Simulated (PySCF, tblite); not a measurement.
Isomers of C6H14NP. All values are computed: GFN2-xTB (tblite) harmonic vibrations without scaling, gas phase. Errors from tens to a few hundred cm⁻¹ against measured bands are possible. Modes of hydrogen on phosphorus can be 10 to 20 % off. One conformer each.

Electronic energies: PBE0/pcSseg-1 single points on the GFN2-xTB geometries (PySCF, gas phase).

| SMILES | electronic energy, lowest = 0 (kJ/mol) |
| --- | --- |
| CN(C)CPC1CC1 | 156.6 |
| CP1(=N)CCCCC1 | 0.0 |
| C=CP(N)CCCC | 66.7 |
| C=C[P@@](C)(=N)C(C)C | 103.9 |
| CC(C)=PCN(C)C | 133.5 |
| CN=P1(C)CCCC1 | 53.2 |
| CC(C)[P@@]1(=N)C[C@H]1C | 151.1 |

**Question.** How do GFN2-xTB zero-point energies change the relative energies?

**Answer.** 
```
                 SMILES  ZPE (kJ/mol)  of it from modes above 1550 cm⁻¹  electronic (kJ/mol)  with ZPE, lowest = 0 (kJ/mol)  lowest mode (cm⁻¹)  rings
          CP1(=N)CCCCC1         499.2                             251.2                  0.0                            0.0                 103      1
          CN=P1(C)CCCC1         496.7                             248.9                 53.2                           50.7                  54      1
            C=CP(N)CCCC         495.3                             266.0                 66.7                           62.8                  42      0
   C=C[P@@](C)(=N)C(C)C         486.3                             265.0                103.9                           90.9                  35      0
          CC(C)=PCN(C)C         496.1                             247.4                133.5                          130.3                  41      0
CC(C)[P@@]1(=N)C[C@H]1C         493.8                             254.5                151.1                          145.7                  58      1
           CN(C)CPC1CC1         493.2                             245.1                156.6                          150.6                  30      1
```

The zero-point energies span 12.9 kJ/mol, from `C=C[P@@](C)(=N)C(C)C` to `CP1(=N)CCCCC1`. The order is unchanged.

**Question.** And how do the electronic energies of GFN2-xTB itself compare?

**Answer.** `CP1(=N)CCCCC1` 0.0; `CN=P1(C)CCCC1` 29.9; `C=CP(N)CCCC` 109.1; `C=C[P@@](C)(=N)C(C)C` 134.2; `CC(C)=PCN(C)C` 138.0; `CC(C)[P@@]1(=N)C[C@H]1C` 161.9; `CN(C)CPC1CC1` 134.6 kJ/mol, lowest = 0. Against the energies above, taken from the same isomer `CP1(=N)CCCCC1`, the largest difference is 42.4 kJ/mol.

**Question.** What do entropy and thermal enthalpy add at 298.15 K and 1 bar (rigid rotor, harmonic oscillator, one conformer each)?

**Answer.** 
| SMILES | point group | symmetry number | S (J/(mol K)) | H − H(0) (kJ/mol) | ZPE + H − H(0) − TS (kJ/mol) |
| --- | --- | --- | --- | --- | --- |
| CP1(=N)CCCCC1 | C1 | 1 | 390.2 | 27.85 | 410.7 |
| CN=P1(C)CCCC1 | C1 | 1 | 417.1 | 30.07 | 402.5 |
| C=CP(N)CCCC | C1 | 1 | 449.4 | 33.11 | 394.4 |
| C=C[P@@](C)(=N)C(C)C | C1 | 1 | 444.5 | 34.07 | 387.9 |
| CC(C)=PCN(C)C | C1 | 1 | 436.8 | 32.36 | 398.2 |
| CC(C)[P@@]1(=N)C[C@H]1C | C1 | 1 | 419.5 | 31.57 | 400.3 |
| CN(C)CPC1CC1 | C1 | 1 | 428.7 | 30.13 | 395.5 |

Wall times with 22 atoms in the input, where recorded: PBE0/pcSseg-1 NMR shielding in PySCF (7 runs), 30 s to 2.1 min each. They ran on one thread of various Arm Neoverse and Intel Xeon processors (where recorded). The times give a sense of scale. Some hosts were shared with other jobs.
